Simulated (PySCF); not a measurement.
# How methods differ on the ionisation energy of Fr⁵²⁺

Fr⁵²⁺ [Ar] 3d10 4s2 4p5 [4p1/2^2 4p3/2^3, M_J = 3/2] → Fr⁵³⁺ [Ar] 3d10 4s2 4p4 [4p1/2^2 4p3/2^2, M_J = 2], as a difference of total energies. Computed with PySCF 2.14 in an even-tempered Gaussian basis (16 s from 8 bohr⁻², ratio 2.8; 14 p from 10 bohr⁻², ratio 2.8; 8 d from 18 bohr⁻², ratio 2.8; 4 f from 47 bohr⁻², ratio 3), with the two-component X2C-1e Hamiltonian. Correlated levels: [Ne] frozen; the 78 highest virtual spinors dropped. "Screened" scales the spin-orbit matrix elements by Boettger's factors to mimic the two-electron term; Breit and QED terms are absent.

Order these methods by the ionisation energy they give, lowest first.
A. GHF (spin-free)
B. GMP2 (screened spin-orbit)
C. GMP2 (spin-free)
D. GHF (screened spin-orbit)

D (3106.1 eV), B (3107.6 eV), A (3167.5 eV), C (3168.9 eV).

Breit and QED terms and the two-electron picture change are absent.

The spin-free rows relax to the high-spin LS determinant and lack the spin-orbit shift.

The labels give the starting determinants; with spin-orbit coupling the two ends relaxed to ⟨J²⟩ = 3.75, ⟨L²⟩ = 2.15, ⟨S²⟩ = 0.90 and ⟨J²⟩ = 6.00, ⟨L²⟩ = 3.40, ⟨S²⟩ = 1.49.

For comparison: 3115 ± 4 eV (theoretical estimate listed by NIST; NIST Atomic Spectra Database, ionization energies).
